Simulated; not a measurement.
Reaction: CH2NO+ (SMILES [NH2+]=C=O) → CH2NO+ (SMILES N=C=[OH+])
Each species at its own B3LYP-D3(BJ)/def2-TZVP minimum, one conformer.

Total energies in hartree. Open shells are spin-unrestricted; no spin-orbit coupling. Correlated methods leave the cores frozen. No relativity.

```csv
species,HF/cc-pVTZ,CCSD(T)/cc-pVTZ,HF/cc-pVQZ,CCSD(T)/cc-pVQZ,CCSDT(Q)/cc-pVTZ
1: CH2NO+ (SMILES [NH2+]=C=O),-168.12484,-168.72287,-168.13694,-168.77151,-168.72465
2: CH2NO+ (SMILES N=C=[OH+]),-168.09751,-168.69526,-168.10966,-168.74438,-168.69687
```

Work out the isomerisation energy (enthalpy at 298 K, B3LYP-D3(BJ) rigid-rotor harmonic-oscillator terms) in kJ/mol: take Hartree-Fock from cc-pVQZ, extrapolate the CCSD(T) correlation energy as X^-3 (X = 3, 4), and add CCSDT(Q) - CCSD(T) in cc-pVTZ. The further terms named in the bracket sum to -0.00153 hartree. 1 hartree = 2625.5 kJ/mol.


Species 1: correlation (64·(-0.63457) - 27·(-0.59803))/37 = -0.66123; step -0.00178; E1 = -168.13694 + (-0.66123) + (-0.00178) = -168.79995
Species 2: correlation (64·(-0.63472) - 27·(-0.59775))/37 = -0.66170; step -0.00161; E2 = -168.10966 + (-0.66170) + (-0.00161) = -168.77297
-1·E1 +1·E2 -0.00153 = 0.02545 hartree = 66.8 kJ/mol.
